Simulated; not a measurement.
Species: Mo+. Configuration: [Kr] 4d4 5p1 (not the ground configuration). All-electron calculation, scalar-relativistic Kohn-Sham, r2SCAN, spin-polarised, spherical densities, finite nucleus; open shells are filled with parallel spins first (spin-orbit coupling, left out, can overturn this in heavy ions); meta-GGA in the generalised Kohn-Sham scheme; Fermi nuclear charge, rms radius 4.4091 fm. Program: a radial shooting solver on a logarithmic mesh with Libxc functionals.

X-ray form factor f0, the Fourier transform of the density (f0(0) = 41):

sin(theta)/lambda (1/angstrom),f0 (electrons)
0.05,40.160
0.1,38.122
0.15,35.653
0.2,33.138
0.25,30.714
0.3,28.463
0.4,24.671
0.5,21.801
0.6,19.575
0.8,16.012
1,12.955
1.25,9.890
1.5,7.825
2,5.803

Cost: the run behind this needed 0.19 s of wall time on one thread (processor not recorded).
